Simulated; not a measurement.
At, configuration [Hg] 6p5. All-electron calculation, Dirac Kohn-Sham, PBE, spin-unpolarised, spherical densities, finite nucleus; open shells fill j = l - 1/2 first; Fermi nuclear charge, rms radius 5.5391 fm. Program: a radial shooting solver on a logarithmic mesh with Libxc functionals.

Normalised radial functions P(r) = r R(r) (large component), r in bohr:

r	5p3/2	5d5/2	6p3/2
0.00275	0.0130	0.0002	0.0039
0.003727	0.0222	0.0004	0.0067
0.005051	0.0374	0.0009	0.0113
0.0069	0.0623	0.0021	0.0188
0.009352	0.0995	0.0047	0.0300
0.01267	0.1526	0.0105	0.0461
0.01718	0.2206	0.0226	0.0666
0.02347	0.2945	0.0475	0.0889
0.0318	0.3405	0.0924	0.1026
0.0431	0.3092	0.1656	0.0930
0.05888	0.1401	0.2679	0.0417
0.0798	-0.1539	0.3616	-0.0471
0.1082	-0.4305	0.3722	-0.1300
0.1478	-0.4124	0.1958	-0.1225
0.2002	0.0440	-0.1653	0.0176
0.2714	0.5969	-0.5062	0.1815
0.3708	0.5742	-0.4817	0.1589
0.5025	-0.2030	0.0293	-0.0914
0.681	-1.0432	0.7038	-0.3098
0.9303	-1.2045	1.0635	-0.2030
1.261	-0.7537	0.9197	0.1869
1.709	-0.2800	0.5371	0.5564
2.334	-0.0566	0.2098	0.6779
3.164	-0.0060	0.0548	0.5458
4.288	-0.0003	0.0085	0.3168
5.858	0.0000	0.0006	0.1290
7.939	0.0000	0.0000	0.0354

5p3/2: eigenvalue -108.43 eV, 3 radial nodes at r = 0.0688, 0.196, 0.471 bohr, <r> = 0.921 bohr, 90 % of the charge inside 1.32 bohr. 5d5/2: eigenvalue -37.538 eV, 2 radial nodes at r = 0.176, 0.496 bohr, <r> = 1.14 bohr, 90 % of the charge inside 1.70 bohr. 6p3/2: eigenvalue -5.773 eV, 4 radial nodes at r = 0.0687, 0.194, 0.457, 1.10 bohr, <r> = 2.77 bohr, 90 % of the charge inside 4.17 bohr.

The run behind this took 0.19 s of wall time on one thread (processor not recorded).
